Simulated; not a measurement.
`C[SiH](O)[SiH2]O` + `C=C[SiH](O)O` → `O[SiH2]/C=C\[SiH](O)O` + `C[SiH2]O`  (formal exchange of groups at the Si–Si bond)

Calculated with an electronic-structure code (gas phase, PBE0-D4/def2-TZVP geometries, no zero-point term in ΔE). CBS: MP2 limit from def2 TZ/QZ plus the TZ coupled-cluster correction, frozen cores. This one scheme is used for every species. Functionals use def2-TZVPP. B3LYP here is the variant with VWN-RPA as its local correlation; programs differ in this. One conformer a species, not always the lowest.

```json
{"level": "ωB97X-V", "ΔE (kJ/mol)": "-12.7", "difference from CCSD(T)/CBS": "3.2"}
{"level": "ωB97M-V", "ΔE (kJ/mol)": "-19.2", "difference from CCSD(T)/CBS": "-3.3"}
{"level": "B2PLYP", "ΔE (kJ/mol)": "-16.0", "difference from CCSD(T)/CBS": "-0.1"}
{"level": "B3LYP", "ΔE (kJ/mol)": "-11.5", "difference from CCSD(T)/CBS": "4.4"}
{"level": "HF/def2-TZVPP", "ΔE (kJ/mol)": "-14.0", "difference from CCSD(T)/CBS": "1.9"}
{"level": "SCS-MP2/def2-TZVPP", "ΔE (kJ/mol)": "-20.9", "difference from CCSD(T)/CBS": "-5.0"}
{"level": "CCSD(T)/def2-TZVPP", "ΔE (kJ/mol)": "-17.1", "difference from CCSD(T)/CBS": "-1.2"}
{"level": "MP2/def2-QZVPP", "ΔE (kJ/mol)": "-22.1", "difference from CCSD(T)/CBS": "-6.2"}
{"level": "SCS-MP2/def2-QZVPP", "ΔE (kJ/mol)": "-20.4", "difference from CCSD(T)/CBS": "-4.5"}
{"level": "MP2/CBS(def2)", "ΔE (kJ/mol)": "-21.4", "difference from CCSD(T)/CBS": "-5.5"}
{"level": "CCSD(T)/CBS", "ΔE (kJ/mol)": "-15.9", "difference from CCSD(T)/CBS": "0"}
```

Largest T1 diagnostic among the species: 0.012.

The D4 term adds −5.5 kJ/mol with B3LYP and −3.0 kJ/mol with PBE0; it sums over pairs of atoms, weighted by their polarisabilities, and B3LYP, whose exchange is more repulsive, gets the larger term. In def2-TZVPP, CCSD(T) changes the Hartree–Fock value by −3.2 kJ/mol (the triples alone add −1.3 kJ/mol) and MP2 changes it by −8.7 kJ/mol.

CCSD(T)/CBS has its own doubt, a few kJ/mol and more with outer-core shells, so smaller differences from it don't rank the levels.

Wall times of runs on species here (9 to 15 atoms): PBE0-D4/def2-TZVPP single point (4 runs), 2.5 to 4.2 s each on 2 to 4 threads, plus one NVIDIA H100 GPU for one of the runs; CCSD(T)/def2-QZVPP single point, 12 s on one NVIDIA H100 GPU, with 2 threads; MP2/def2-QZVPP single point (3 runs), 8 to 26 s each on 2 to 4 threads, plus one NVIDIA H100 GPU for one of the runs; PBE0-D4/def2-TZVP vibrational analysis (2 runs), 2.1 min each on 2 to 4 threads. They ran on AMD EPYC 7R13 or Arm Neoverse V2 (where recorded). Some hosts and some GPUs were shared, so the times are rough. The program was a development build.
